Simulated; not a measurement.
Geometry optimisation, DFT PBE-D3(BJ), scalar-relativistic, plane waves, PAW.

input.yaml

```yaml
crystal:
  lattice:
    - [6.82, 0.0, 0.0]
    - [-3.41, 5.906293, 0.0]
    - [0.0, 0.0, 13.9]
  atoms:
    - { symbol: Ti, position: [0.0, 0.0, 0.17625899] }
    - { symbol: S, position: [0.33333334, 0.16666667, 0.28057554] }
    - { symbol: S, position: [0.16666667, 0.33333335, 0.07194245] }
    - { symbol: Ti, position: [1.0e-08, 0.50000002, 0.17625899] }
    - { symbol: S, position: [0.33333335, 0.6666667, 0.28057554] }
    - { symbol: S, position: [0.16666668, 0.83333337, 0.07194245] }
    - { symbol: Ti, position: [0.5, 0.0, 0.17625899] }
    - { symbol: S, position: [0.83333334, 0.16666667, 0.28057554] }
    - { symbol: S, position: [0.66666667, 0.33333335, 0.07194245] }
    - { symbol: Ti, position: [0.50000001, 0.50000002, 0.17625899] }
    - { symbol: S, position: [0.83333335, 0.6666667, 0.28057554] }
    - { symbol: S, position: [0.66666668, 0.83333337, 0.07194245] }
    - { symbol: F, position: [0.16666666, -0.16666667, 0.29928058] }
    - { symbol: H, position: [0.27957098, -0.03292962, 0.32805755] }
basis:
  ecutwfc: 420.0
kpoints:
  mp_grid: { grid: [3, 3, 1] }
hamiltonian:
  xc: pbe
  dispersion: d3bj
scf:
  occupations: { method: gaussian, width: 0.15 }
  lower_state_search: "off"
relax:
  f_tol: 0.03
  max_steps: 60
  adjacent_minimum: "off"
output:
  write_density: true
  write_potential: true
  elf: true
  volumetric_format: npy
```

Command:

```bash
$ dft run input.yaml --threads 2 --pin off --max-ram 5120MiB --backend cpu --events-out ev --progress --plain --runs-dir out
```

Task: Where does it end, and by what steps?

Result: The run converged. Limits of this set-up: coarse k mesh, slab without dipole correction, a typed lattice constant that wasn't relaxed here. After 16 steps the energy has fallen by 7.774 eV; F13 moved furthest, 2.24 Å. The start is strongly strained (largest force component 10 eV/Å), so its close contacts needn't be bonds. Parted: S2–H14 (1.39 → 2.27 Å).

```csv
step,energy less start (eV),largest force component (eV/Å),accepted
0,0.0000,10.382,yes
1,-3.5824,3.728,yes
2,-4.6266,2.831,yes
3,-5.2738,2.421,yes
4,-5.8936,1.951,yes
5,-6.4347,2.169,yes
6,-6.9695,1.686,yes
7,-7.3341,1.158,yes
8,-7.5558,0.617,yes
9,-7.6565,1.001,yes
10,-7.7155,0.627,yes
11,-7.7527,0.157,yes
12,-7.7678,0.232,yes
13,-7.7702,0.162,yes
14,-7.7722,0.053,yes
15,-7.7731,0.032,yes
16,-7.7736,0.030,yes
```

```xyz
14
Lattice="6.8200 0.0000 0.0000 -3.4100 5.9063 0.0000 0.0000 0.0000 13.9000" Properties=species:S:1:pos:R:3
Ti 0.049 0.015 2.163
S 1.679 0.957 3.605
S 0.049 1.896 0.749
Ti -1.789 2.937 2.176
S 0.031 3.911 3.594
S -1.693 4.872 0.763
Ti 3.502 -0.116 2.183
S 5.127 0.932 3.589
S 3.433 1.945 0.754
Ti 1.705 2.897 2.167
S 3.438 3.871 3.599
S 1.693 4.877 0.747
F 1.788 -0.634 6.367
H 1.763 -0.007 5.663
```

Whether the end is a true minimum wasn't checked by a vibrational analysis.

Run time: 100 s on 2 threads of AMD EPYC 7R13 Processor (Zen 3), on a shared host, peak memory 0.94 GiB.
